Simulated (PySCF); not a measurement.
# EPR parameters of C6H9OS

C6H9OS (doublet state).
Cartesian coordinates in Å at the GFN2-xTB level; atoms count from 1:
```xyz
17
C6H9OS angstrom
O      1.257    2.213    1.666
S      0.832    0.817    1.538
C      1.673    0.112    0.181
C      1.038   -0.909   -0.681
C     -0.467   -0.673   -0.780
C     -1.128   -0.774    0.607
C     -0.862    0.720    0.758
C     -0.777    0.836   -0.760
H      2.743    0.230    0.182
H      1.496   -0.856   -1.676
H      1.222   -1.929   -0.312
H     -0.907   -1.264   -1.583
H     -2.188   -1.016    0.556
H     -0.644   -1.426    1.332
H     -1.538    1.355    1.325
H     -0.016    1.505   -1.157
H     -1.741    1.070   -1.206
```

The hyperfine couplings belong to this conformer and change with its torsions.

As a line formula: `O=[S@@]1[CH]C[C@H]2C[C@@H]1C2` [radical].

Method used: PySCF, UKS B3LYP, pcH-1 on C H O S, non-relativistic, mean-field spin-orbit, GIAO. Geometry: GFN2-xTB; no solvent, vibrations or thermal averaging. Couplings are sensitive to structure, and on GFN2-xTB geometries they can be far from those on DFT ones. Stability of the SCF solution: not tested.

```
g1, g2, g3                      : 2.00203, 2.00278, 2.00423
g_iso                           : 2.00301
Form of g                       : rhombic: the two nearest values differ by 34 % of g3 − g1
⟨S²⟩                            : 0.7555 (exact 0.7500)
α and β electrons               : 35, 34
HOMO–LUMO gap, α and β orbitals : 6.27, 3.65 eV
Total energy                    : -707.35177 Eh
```

Hyperfine couplings atom by atom, in 10⁻⁴ cm⁻¹; T1 to T3 are the principal values of the dipolar part (1 × 10⁻⁴ cm⁻¹ = 2.998 MHz):

| atom | isotope | a_iso | of which spin–orbit | T1 | T2 | T3 | Mulliken spin population |
| --- | --- | --- | --- | --- | --- | --- | --- |
| O1 | 17O | -1.4 | 0.0 | -5.0 | 2.2 | 2.8 | 0.01 |
| S2 | 33S | 12.5 | 0.0 | -2.9 | -1.6 | 4.5 | 0.03 |
| C3 | 13C | 36.5 | 0.0 | -24.6 | -24.4 | 49.0 | 0.92 |
| C4 | 13C | -9.3 | 0.0 | -0.7 | 0.0 | 0.7 | -0.07 |
| C5 | 13C | 2.0 | 0.0 | -0.5 | -0.4 | 0.9 | 0.01 |
| C6 | 13C | -0.9 | 0.0 | -0.2 | -0.2 | 0.4 | 0.00 |
| C7 | 13C | 11.9 | 0.0 | -1.8 | -1.5 | 3.4 | 0.04 |
| C8 | 13C | -0.6 | 0.0 | -0.7 | 0.2 | 0.5 | 0.01 |
| H9 | 1H | -17.2 | 0.0 | -11.5 | -0.4 | 11.9 | -0.04 |
| H10 | 1H | 19.6 | 0.0 | -1.6 | -1.5 | 3.0 | 0.02 |
| H11 | 1H | 41.4 | 0.0 | -1.6 | -0.9 | 2.5 | 0.05 |
| H12 | 1H | -0.3 | 0.0 | -0.6 | -0.5 | 1.1 | 0.00 |
| H13 | 1H | 3.2 | 0.0 | -0.4 | -0.3 | 0.7 | 0.00 |
| H14 | 1H | 1.9 | 0.0 | -0.8 | -0.4 | 1.3 | 0.00 |
| H15 | 1H | -1.4 | 0.0 | -1.1 | -0.6 | 1.8 | 0.00 |
| H16 | 1H | -0.3 | 0.0 | -1.9 | -1.2 | 3.1 | 0.00 |
| H17 | 1H | -0.3 | 0.0 | -0.7 | -0.3 | 1.0 | 0.00 |

Largest spin populations (Mulliken): C3 (+0.92) and C4 (-0.07). C3 is the only atom above +0.15. The positive populations add up to 1.12 and the negative ones to -0.12, together 2S = 1. The angles at C3 add up to 357.6°, so it is nearly planar; its axial dipolar tensor and the negative coupling of its proton fit spin in a p orbital normal to that plane.

Axes: g2 points within 11° of the S2–C3 bond.

Under fast tumbling the dipolar parts average out, and these isotropic splittings remain (the largest six): 1 × 1H (H11, I = 1/2, 2 lines) with 4.43 mT, 1 × 1H (H10, I = 1/2, 2 lines) with 2.10 mT, 1 × 1H (H9, I = 1/2, 2 lines) with 1.84 mT, 1 × 1H (H13, I = 1/2, 2 lines) with 0.34 mT, 1 × 1H (H14, I = 1/2, 2 lines) with 0.20 mT and 1 × 1H (H15, I = 1/2, 2 lines) with 0.15 mT.

The 13C coupling of C3 (109.4 MHz) shows only in satellite lines or after enrichment, since that isotope makes up about 1.07 % of natural carbon.

The 33S coupling of S2 (37.5 MHz) shows only in satellite lines or after enrichment, since that isotope makes up about 0.76 % of natural sulfur.

β density exceeds α density at some nuclei, such as C4 (-0.0249), H9 (-0.0116) and C6 (-0.0025), spin density in bohr⁻³. In a single determinant that takes different orbitals for the two spins, that is spin polarisation.

Timing: the PySCF run behind this (17 atoms in its input) took 2 min (wall time) on one thread of Arm Neoverse V2, with a peak memory of 0.97 GiB. The host was shared with other jobs, which can slow a run.
